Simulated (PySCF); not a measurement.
A PySCF script (with the pyscf-properties extension) for the NMR shieldings of SMILES CC(BBOB)C, C3H11B3O, on a GFN2-xTB geometry:

```python
import basis_set_exchange as bse
import numpy as np
from pyscf import gto, dft
from pyscf.prop import nmr

atoms = """
B     3.450276   -0.992138    0.584906
O     2.454619   -0.751768   -0.203546
B     1.439943   -0.471861   -0.973087
B     0.333143    0.746402   -0.680047
C    -0.972384    0.531715    0.193558
C    -2.157317    1.432138   -0.180954
C    -1.450767   -0.920705    0.313735
H     4.479492   -0.437295    0.412269
H     3.322935   -1.765552    1.469889
H     1.331421   -1.146455   -1.952248
H     0.484702    1.826927   -1.117397
H    -0.644029    0.843547    1.199333
H    -1.864562    2.478994   -0.182734
H    -2.978779    1.305878    0.523351
H    -2.520894    1.178961   -1.174421
H    -1.799806   -1.280841   -0.651526
H    -2.274101   -1.003326    1.022565
H    -0.642653   -1.568303    0.644736
"""
names = dict.fromkeys(["B", "O", "C", "H"], "pcSseg-1")
basis = {el: gto.basis.parse(bse.get_basis(n, elements=[el], fmt="nwchem")) for el, n in names.items()}
mol = gto.M(atom=atoms, basis=basis, charge=0, verbose=0)
mf = dft.RKS(mol, xc="PBE0")
mf.grids.level = 2
mf.grids.alignment = dft.numint.BLKSIZE   # the property module wants whole blocks of grid points
mf.conv_tol = 1e-9
mf.kernel()

calc = nmr.RKS(mf)   # GIAO
C = mf.mo_coeff
Co = C[:, mf.mo_occ > 0]
resp = mf.gen_response(singlet=True, hermi=2)
def vind(x):   # induced exchange potential for any number of trial vectors
    d = np.einsum("pi,xij,qj->xpq", C, 2 * x.reshape(-1, C.shape[1], Co.shape[1]), Co, optimize=True)
    return np.einsum("xpq,pi,qj->xij", resp(d - d.transpose(0, 2, 1)), C, Co, optimize=True).ravel()
mo1, _ = nmr.rhf.solve_mo1(calc, with_cphf=vind)
sigma = calc.kernel(mo1)
for i, s in enumerate(sigma):   # ppm
    print("%2d %-2s %9.2f" % (i, mol.atom_pure_symbol(i), np.trace(s) / 3))
```

Q: What are the results?

A: 
```
 0 B      61.62
 1 O      -5.39
 2 B      46.00
 3 B      -0.77
 4 C     147.00
 5 C     162.48
 6 C     162.97
 7 H      26.30
 8 H      26.29
 9 H      25.09
10 H      22.80
11 H      30.46
12 H      29.97
13 H      30.54
14 H      30.46
15 H      30.38
16 H      30.47
17 H      30.00
```

These numbers come from an equivalent density-fitted implementation of the same equations, which agrees with the script to about 0.01 ppm for H and up to a few tenths of a ppm for heavy atoms, so last digits may differ.

Size and cost of the density-fitted run: 174 basis functions, 56 s wall time on 1 thread of an Arm Neoverse N1, shared host; peak memory 0.78 GiB.
